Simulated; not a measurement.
Reactions of BFGeH4O, SMILES `FB[O][GeH3]`.

Computed with an electronic-structure code on PBE0-D4/def2-TZVP structures; ΔE is electronic, products minus reactants. CBS: MP2 limit from def2 TZ/QZ plus the TZ coupled-cluster correction, frozen cores. This one scheme is used for every species. DFT in def2-TZVPP. B3LYP here is the variant with VWN-RPA as its local correlation; programs differ in this. def2 core potentials past Kr. For As, Ge, In outer-core shells are correlated without core-valence functions, which leaves a few kJ/mol of doubt a bond. Scalar relativity is left out up to krypton. Each species was taken in one conformer, which may not be the lowest.

```csv
reaction,B3LYP-D4 (kJ/mol),CCSD(T)/CBS(def2) (kJ/mol)
`FB[O][GeH3]` + `CC(C)BN` → `[NH2][GeH2][O]BF` + `BC(C)C`,127,121
`FB[O][GeH3]` + `C=C(O)[SiH3]` → `C=C(O)BF` + `[SiH3][O][GeH3]`,21,20
`FB[O][GeH3]` + `[SiH3]N[SiH3]` → `[SiH3][N]([SiH3])[GeH3]` + `OBF`,14,9
`FB[O][GeH3]` + `[GeH3][SiH2][GeH2][SiH2][GeH3]` → `[GeH3][SiH2][GeH2][SiH2][GeH2][GeH3]` + `OBF`,-17,-18
`FB[O][GeH3]` + `C=C(N)CN` → `C=C(N)BF` + `NC[O][GeH3]`,163,169
`FB[O][GeH3]` + `N[SiH3]` → `FBN[SiH3]` + `[OH][GeH3]`,24,23
`FB[O][GeH3]` + `FC(F)(F)O[SiH](Cl)Cl` → `FBOC(F)(F)F` + `Cl[SiH](Cl)[O][GeH3]`,-14,-15
`FB[O][GeH3]` + `[AsH3]` → `FB[AsH2]` + `[OH][GeH3]`,151,145
`FB[O][GeH3]` + `OCBCl` → `ClBC[O][GeH3]` + `OBF`,11,11
`FB[O][GeH3]` + `[OH][InH2]` → `FB[O][InH2]` + `[OH][GeH3]`,-13,-18
```

Largest T1 diagnostic: 0.017, for `[OH][InH2]`.

Wall-clock times of runs on species here (4 to 20 atoms): PBE0-D4/def2-TZVPP single point (27 runs), 0.35 to 6 s each on 2 to 6 threads, plus one NVIDIA H100 GPU for 3 of the runs; PBE0-D4/def2-TZVP vibrational analysis (22 runs), 4.7 s to 5.3 min each on 2 to 4 threads. They ran on various AMD EPYC, Arm Neoverse and Intel Xeon processors (where recorded). Some hosts and some GPUs were shared with other jobs. The program was a development build.
